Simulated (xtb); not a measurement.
xtb input (GFN1-xTB):

```bash
xtb mol.xyz --gfn 1 --sp --chrg -1 --uhf 0
```
mol.xyz:
```
5

C     -1.55014401     0.01612694    -0.03329130
Se     0.44456922    -0.00462508     0.00954768
H     -1.92706299    -0.59608292    -0.85700175
H     -1.92491067     1.03442984    -0.16736923
H     -1.96251570    -0.37785583     0.89949748
```

Output:

```
-----------------------------------------------------------
     |                   =====================                   |
     |                           x T B                           |
     |                   =====================                   |
     |                         S. Grimme                         |
     |          Mulliken Center for Theoretical Chemistry        |
     |                    University of Bonn                     |
      -----------------------------------------------------------

   xtb is free software: you can redistribute it and/or modify it under
   the terms of the GNU Lesser General Public License as published by
   the Free Software Foundation, either version 3 of the License, or
   (at your option) any later version.

   xtb is distributed in the hope that it will be useful,
   but WITHOUT ANY WARRANTY; without even the implied warranty of
   MERCHANTABILITY or FITNESS FOR A PARTICULAR PURPOSE.  See the
   GNU Lesser General Public License for more details.

   Cite this work as:
   * C. Bannwarth, E. Caldeweyher, S. Ehlert, A. Hansen, P. Pracht,
     J. Seibert, S. Spicher, S. Grimme, WIREs Comput. Mol. Sci., 2020, 11,
     e01493. DOI: 10.1002/wcms.1493

   for GFN2-xTB:
   * C. Bannwarth, S. Ehlert and S. Grimme., J. Chem. Theory Comput., 2019,
     15, 1652-1671. DOI: 10.1021/acs.jctc.8b01176
   for GFN1-xTB:
   * S. Grimme, C. Bannwarth, P. Shushkov, J. Chem. Theory Comput., 2017,
     13, 1989-2009. DOI: 10.1021/acs.jctc.7b00118
   for GFN0-xTB:
   * P. Pracht, E. Caldeweyher, S. Ehlert, S. Grimme, ChemRxiv, 2019, preprint.
     DOI: 10.26434/chemrxiv.8326202.v1
   for GFN-FF:
   * S. Spicher and S. Grimme, Angew. Chem. Int. Ed., 2020, 59, 15665-15673.
     DOI: 10.1002/anie.202004239

   for ALPB and GBSA implicit solvation:
   * S. Ehlert, M. Stahn, S. Spicher, S. Grimme, J. Chem. Theory Comput.,
     2021, 17, 4250-4261. DOI: 10.1021/acs.jctc.1c00471

   for ddCOSMO and CPCM-X implicit solvation:
   * M. Stahn, S. Ehlert, S. Grimme, J. Phys. Chem. A,
     2023, XX, XXXX-XXXX. DOI: 10.1021/acs.jpca.3c04382

   for DFT-D4:
   * E. Caldeweyher, C. Bannwarth and S. Grimme, J. Chem. Phys., 2017,
     147, 034112. DOI: 10.1063/1.4993215
   * E. Caldeweyher, S. Ehlert, A. Hansen, H. Neugebauer, S. Spicher,
     C. Bannwarth and S. Grimme, J. Chem. Phys., 2019, 150, 154122.
     DOI: 10.1063/1.5090222
   * E. Caldeweyher, J.-M. Mewes, S. Ehlert and S. Grimme, Phys. Chem. Chem. Phys.
     2020, 22, 8499-8512. DOI: 10.1039/D0CP00502A

   for sTDA-xTB:
   * S. Grimme and C. Bannwarth, J. Chem. Phys., 2016, 145, 054103.
     DOI: 10.1063/1.4959605

   in the mass-spec context:
   * V. Asgeirsson, C. Bauer and S. Grimme, Chem. Sci., 2017, 8, 4879.
     DOI: 10.1039/c7sc00601b
   * J. Koopman and S. Grimme, ACS Omega 2019, 4, 12, 15120-15133.
     DOI: 10.1021/acsomega.9b02011

   for metadynamics refer to:
   * S. Grimme, J. Chem. Theory Comput., 2019, 155, 2847-2862
     DOI: 10.1021/acs.jctc.9b00143

   for SPH calculations refer to:
   * S. Spicher and S. Grimme, J. Chem. Theory Comput., 2021, 17, 1701-1714
     DOI: 10.1021/acs.jctc.0c01306

   for ONIOM refer to:
   * C. Plett, A. Katbashev, S. Ehlert, S. Grimme, M. Bursch,
     Phys. Chem. Chem. Phys., 2023, 25, 17860-17868. DOI: 10.1039/D3CP02178E

   for DIPRO refer to:
   * J. Kohn, N. Gildemeister, S. Grimme, D. Fazzi, A. Hansen,
     J. Chem. Phys., 2023, just accepted.

   for PTB refer to:
   * S. Grimme, M. Mueller, A. Hansen, J. Chem. Phys., 2023, 158, 124111.
     DOI: 10.1063/5.0137838

   with help from (in alphabetical order)
   P. Atkinson, C. Bannwarth, F. Bohle, G. Brandenburg, E. Caldeweyher
   M. Checinski, S. Dohm, S. Ehlert, S. Ehrlich, I. Gerasimov, C. Hölzer
   A. Katbashev, J. Kohn, J. Koopman, C. Lavigne, S. Lehtola, F. März, M. Müller,
   F. Musil, H. Neugebauer, J. Pisarek, C. Plett, P. Pracht, F. Pultar,
   J. Seibert, P. Shushkov, S. Spicher, M. Stahn, M. Steiner, T. Strunk,
   J. Stückrath, T. Rose, and J. Unsleber

   ID    Z sym.   atoms
    1    6 C      1
    2   34 Se     2
    3    1 H      3-5

           -------------------------------------------------
          |                Calculation Setup                |
           -------------------------------------------------

           -------------------------------------------------
          |                 G F N 1 - x T B                 |
           -------------------------------------------------

        Reference                      10.1021/acs.jctc.7b00118
      * Hamiltonian:
        H0-scaling (s, p, d)           1.850000    2.250000    2.000000
        zeta-weighting                 0.000000
      * Dispersion:
        s8                             2.400000
        a1                             0.630000
        a2                             5.000000
        s9                             0.000000
      * Repulsion:
        kExp                           1.500000
        rExp                           1.000000
      * Coulomb:
        alpha                          2.000000
        third order                    atomic
        anisotropic                    false
      * Halogen bond correction:
        rad-scale                      1.300000
        damping                        0.440000

          ...................................................
          :                      SETUP                      :
          :.................................................:
          :  # basis functions                  20          :
          :  # atomic orbitals                  19          :
          :  # shells                           11          :
          :  # electrons                        14          :
          :  # halogen bonds                     0          :
          :  max. iterations                   250          :
          :  Hamiltonian                  GFN1-xTB          :
          :  restarted?                      false          :
          :  GBSA solvation                  false          :
          :  PC potential                    false          :
          :  electronic temp.          300.0000000     K    :
          :  accuracy                    1.0000000          :
          :  -> integral cutoff          0.2500000E+02      :
          :  -> integral neglect         0.1000000E-07      :
          :  -> SCF convergence          0.1000000E-05 Eh   :
          :  -> wf. convergence          0.2000000E-04 e    :
          :  Broyden damping             0.4000000          :
          :  net charge                         -1          :
          :  unpaired electrons                  0          :
          ...................................................

 iter      E             dE          RMSdq      gap      omega  full diag
   1     -7.2634900 -0.726349E+01  0.680E+00    3.43       0.0  T
   2     -7.2659936 -0.250364E-02  0.411E+00    3.61       1.0  T
   3     -7.2663349 -0.341238E-03  0.515E-01    3.78       1.0  T
   4     -7.2664435 -0.108679E-03  0.381E-01    3.80       1.0  T
   5     -7.2666262 -0.182677E-03  0.113E-01    3.78       1.0  T
   6     -7.2666466 -0.203723E-04  0.495E-03    3.76       9.0  T
   7     -7.2666466 -0.333729E-07  0.158E-04    3.76     283.3  T
   8     -7.2666466 -0.177485E-10  0.653E-05    3.76     685.0  T

   *** convergence criteria satisfied after 8 iterations ***

         #    Occupation            Energy/Eh            Energy/eV
      -------------------------------------------------------------
         1        2.0000           -0.4648790             -12.6500
         2        2.0000           -0.3696968             -10.0600
         3        2.0000           -0.2680215              -7.2932
         4        2.0000           -0.2680215              -7.2932
         5        2.0000           -0.1718166              -4.6754
         6        2.0000           -0.0475152              -1.2930
         7        2.0000           -0.0475152              -1.2930 (HOMO)
         8                          0.0906471               2.4666 (LUMO)
         9                          0.1487665               4.0481
        10                          0.1718620               4.6766
        11                          0.1718620               4.6766
        12                          0.3129501               8.5158
       ...                                ...                  ...
        19                          0.6932982              18.8656
      -------------------------------------------------------------
                  HL-Gap            0.1381622 Eh            3.7596 eV
             Fermi-level            0.0215660 Eh            0.5868 eV

 SCC (total)                   0 d,  0 h,  0 min,  0.002 sec
 SCC setup                      ...        0 min,  0.000 sec (  2.996%)
 Dispersion                     ...        0 min,  0.000 sec (  1.722%)
 classical contributions        ...        0 min,  0.000 sec (  0.827%)
 integral evaluation            ...        0 min,  0.000 sec ( 23.709%)
 iterations                     ...        0 min,  0.001 sec ( 36.349%)
 molecular gradient             ...        0 min,  0.001 sec ( 30.391%)
 printout                       ...        0 min,  0.000 sec (  3.562%)

         :::::::::::::::::::::::::::::::::::::::::::::::::::::
         ::                     SUMMARY                     ::
         :::::::::::::::::::::::::::::::::::::::::::::::::::::
         :: total energy              -7.215823164217 Eh    ::
         :: gradient norm              0.010622003090 Eh/a0 ::
         :: HOMO-LUMO gap              3.759586089208 eV    ::
         ::.................................................::
         :: SCC energy                -7.266646618630 Eh    ::
         :: -> electrostatic           0.154984596822 Eh    ::
         :: repulsion energy           0.051756377797 Eh    ::
         :: dispersion energy         -0.000932923383 Eh    ::
         :: halogen bond corr.         0.000000000000 Eh    ::
         :: add. restraining           0.000000000000 Eh    ::
         :: total charge              -1.000000000000 e     ::
         :::::::::::::::::::::::::::::::::::::::::::::::::::::

           -------------------------------------------------
          |                Property Printout                |
           -------------------------------------------------

    * Orbital Energies and Occupations

         #    Occupation            Energy/Eh            Energy/eV
      -------------------------------------------------------------
         1        2.0000           -0.4648790             -12.6500
         2        2.0000           -0.3696968             -10.0600
         3        2.0000           -0.2680215              -7.2932
         4        2.0000           -0.2680215              -7.2932
         5        2.0000           -0.1718166              -4.6754
         6        2.0000           -0.0475152              -1.2930
         7        2.0000           -0.0475152              -1.2930 (HOMO)
         8                          0.0906471               2.4666 (LUMO)
         9                          0.1487665               4.0481
        10                          0.1718620               4.6766
        11                          0.1718620               4.6766
        12                          0.3129501               8.5158
        13                          0.3129501               8.5158
        14                          0.3249045               8.8411
        15                          0.3249045               8.8411
        16                          0.5201473              14.1539
        17                          0.5294568              14.4073
        18                          0.5294568              14.4073
        19                          0.6932982              18.8656
      -------------------------------------------------------------
Note: The following floating-point exceptions are signalling: IEEE_DENORMAL
normal termination of xtb
                  HL-Gap            0.1381622 Eh            3.7596 eV
             Fermi-level            0.0215660 Eh            0.5868 eV

  Mulliken/CM5 charges         n(s)   n(p)   n(d)
     1C    -0.10896 -0.25512   1.016  3.093  0.000
     2Se   -0.68379 -0.68892   1.966  4.756 -0.038
     3H    -0.06908 -0.01866   1.069  0.000  0.000
     4H    -0.06908 -0.01866   1.069  0.000  0.000
     5H    -0.06908 -0.01866   1.069  0.000  0.000

Wiberg/Mayer (AO) data.
largest (>0.10) Wiberg bond orders for each atom

 ---------------------------------------------------------------------------
     #   Z sym  total        # sym  WBO       # sym  WBO       # sym  WBO
 ---------------------------------------------------------------------------
     1   6 C    3.939 --     3 H    1.003     5 H    1.003     4 H    1.003
                             2 Se   0.929
     2  34 Se   0.998 --     1 C    0.929
     3   1 H    1.037 --     1 C    1.003
     4   1 H    1.037 --     1 C    1.003
     5   1 H    1.037 --     1 C    1.003
 ---------------------------------------------------------------------------

Topologies differ in total number of bonds
Writing topology from bond orders to xtbtopo.mol

 dipole moment from electron density (au)
     X       Y       Z
  -0.0081   0.0001  -0.0002  total (Debye):    0.021

           -------------------------------------------------
          | TOTAL ENERGY               -7.215823164217 Eh   |
          | GRADIENT NORM               0.010622003090 Eh/α |
          | HOMO-LUMO GAP               3.759586089208 eV   |
           -------------------------------------------------

------------------------------------------------------------------------
------------------------------------------------------------------------
 total:
 SCF:
```
